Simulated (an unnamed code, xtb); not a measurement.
Final energies of C2H8Cl2Si2 (drawn as C[C@@H]([SiH3])[SiH](Cl)Cl), multiplicity 1 in kcal/mol relative to the start "force-field geometry of the drawing", each level at its own relaxed geometry (xtb for GFN2-xTB, else the unnamed code in def2-TZVP; the unnamed code runs restricted). A star marks a level that ends at another structure (bonds, symmetry or shape) than PBE-D3(BJ). An optimiser finds the nearest stationary point, so a lower structure may exist.

The structure taken as zero, at PBE-D3(BJ)/def2-TZVP:

```xyz
14

C      0.0037     1.4861    -0.5663
C      0.2149     0.2648     0.3515
Si    -1.4397    -0.4465     0.9510
Si     1.2804    -1.0652    -0.4042
Cl     3.0810    -0.2696    -1.0392
Cl     0.3216    -1.8926    -2.0372
H     -0.5227     1.2002    -1.4883
H      0.9617     1.9413    -0.8562
H     -0.5984     2.2592    -0.0660
H      0.7640     0.5656     1.2645
H     -2.0941     0.5493     1.8565
H     -2.3360    -0.7037    -0.2152
H     -1.2281    -1.7219     1.7045
H      1.5916    -2.1671     0.5443
```
Charge 0, spin multiplicity 1.

```
start                                                                                                                           ends at PBE-D3(BJ) as  GFN2-xTB  PBE-D3(BJ)
----------------------------------------------------------------------------------------  -----------------------------------------------------------  --------  ----------
force-field geometry of the drawing                                                                                                   same bonds (C1)       0.0         0.0
torsions set: Si3-C2-Si4-Cl5 = 120 deg, H7-C1-C2-Si3 = -60 deg, Si4-C2-Si3-H11 = -60 deg  same bonds (C1); against the zero: nearly the same geometry     -0.7*         0.0
```

* torsions set: Si3-C2-Si4-Cl5 = 120 deg, H7-C1-C2-Si3 = -60 deg, Si4-C2-Si3-H11 = -60 deg, GFN2-xTB: same bonds (C1); against PBE-D3(BJ): Cl–Si 2.02 against 2.07 Å; Cl–Si–C–Si torsions 58/63° against 61/180°.
